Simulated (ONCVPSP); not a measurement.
**Pseudopotential generation for palladium (Pd): ONCV, PBE, scalar-relativistic.**

| Quantity | Value |
| --- | --- |
| Element | palladium |
| Generator | ONCVPSP 4.0.1 |
| Type | optimised norm-conserving Vanderbilt (ONCV) |
| Functional | PBE |
| Relativity | scalar-relativistic |
| Frozen core | [Kr] |
| Valence charge | 10 |
| Reference configuration | 4d10 |
| Partial waves | s scattering state at 0.28 Ha: rc 1.75 bohr, ncon 3, nbas 6, qcut 3.8 1/bohr, 2 projectors, debl 1.9 Ha; p scattering state at 0.19 Ha: rc 1.45 bohr, ncon 4, nbas 8, qcut 6.3 1/bohr, 2 projectors, debl 2.3 Ha; 4d: rc 1.60 bohr, ncon 4, nbas 9, qcut 10.3 1/bohr, 2 projectors, debl 2.8 Ha; f scattering state at 0.08 Ha: rc 1.25 bohr, ncon 4, nbas 7, qcut 8.7 1/bohr, 2 projectors, debl 2 Ha |
| Local potential | polynomial inside 1.25 bohr (lpopt 5, dvloc0 3 Ha) |
| Core correction | Teter function, fcfact 4.5, rcfact 1 |

All-electron outer shells of the reference configuration (PBE, scalar-relativistic, ld1.x):

| shell | level (eV) | outermost node (bohr) | outermost maximum (bohr) |
| --- | --- | --- | --- |
| 4d | -4.05 | 0.45 | 1.10 |

(1) Is a potential produced?

Results:

(1) No. ONCVPSP 4.0.1 stopped with "ERROR pspot: first pseudo wave function has node, program will stop": the optimised pseudo-wave of the first projector has a node, so the radial equation cannot be inverted for a potential. It happened in the s channel.

Time and hardware: the ONCVPSP run behind this lasted 0.31 s of wall time on one thread (processor not recorded).
